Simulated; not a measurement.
Input (CCSD(T)/aug-cc-pVDZ):

Input:
```yaml
crystal:
  periodic: [false, false, false]
  atoms:
    - {symbol: Ga, position_ang: [0.00000000, 0.00000000, 0.00000000]}
    - {symbol: H, position_ang: [-0.00000000, -0.00000000, -1.52926086]}
    - {symbol: H, position_ang: [0.00000000, 0.00000000, 1.52926086]}
basis:
  gaussian:
    orbitals: aug-cc-pVDZ
total_charge: 1
magnetization: {spin_polarized: false}
correlation: {method: ccsd_t, electrons: outside_noble_gas}
output: {forces: true}
```

End of the output:

```
integrals: 0.02 GiB planned
576 factors; integrals over basis functions are off by at most 6.7e-4 eV
mean field: 0.12 GiB planned
mean field evaluation 1: about -52356.7888 eV, gradient 7.1e0 eV
mean field evaluation 2: about -52356.7889 eV, gradient 7.1e0 eV
mean field evaluation 4: about -52357.0789 eV, gradient 1.4e-1 eV
mean field evaluation 8: about -52357.0786 eV, gradient 1.0e-4 eV
mean field -52357.07857966 eV, -1924.0871489002 hartree, gradient 1.1e-6 eV, S^2 0.000000; 0 other end points of the search recorded, 0 dependent functions left out
14 core orbitals not correlated
reference -52357.07857966 eV, -1924.0871489002 hartree; 2, 2 occupied and 38, 38 virtual orbitals, 576 factors
densities: 0.09 GiB planned
second order -1.37498389 eV of doubles, -0.00000000 eV of singles
coupled cluster: 0.08 GiB planned
cycle   1  -1.69272114 eV  change   -3.2e-1 eV  update   4.5e-2
cycle   2  -1.83296492 eV  change   -1.4e-1 eV  update   1.7e-2
cycle   3  -1.83725255 eV  change   -4.3e-3 eV  update   4.4e-3
cycle   4  -1.83804477 eV  change   -7.9e-4 eV  update   1.4e-3
cycle   5  -1.83811491 eV  change   -7.0e-5 eV  update   4.1e-4
cycle   6  -1.83808236 eV  change    3.3e-5 eV  update   6.8e-5
cycle   7  -1.83810408 eV  change   -2.2e-5 eV  update   1.2e-5
cycle   8  -1.83810565 eV  change   -1.6e-6 eV  update   3.3e-6
perturbative correction -0.01775549 eV, -0.0006525021 hartree
the calculation of the forces begins
mean field evaluation 16: about -52357.0787 eV, gradient 2.1e-2 eV
Total energy: -52358.93444080 eV, -1924.1553505389 hartree
Atom 0 at     0.000000     0.000000     0.000000 Å, force     0.000000     0.000000    -0.000000 eV/Å
Atom 1 at    -0.000000    -0.000000    -1.529261 Å, force     0.000000    -0.000000    -0.259369 eV/Å
Atom 2 at     0.000000     0.000000     1.529261 Å, force    -0.000000    -0.000000     0.259369 eV/Å
Dipole moment:    -0.000000     0.000000     0.000000 e Å
```
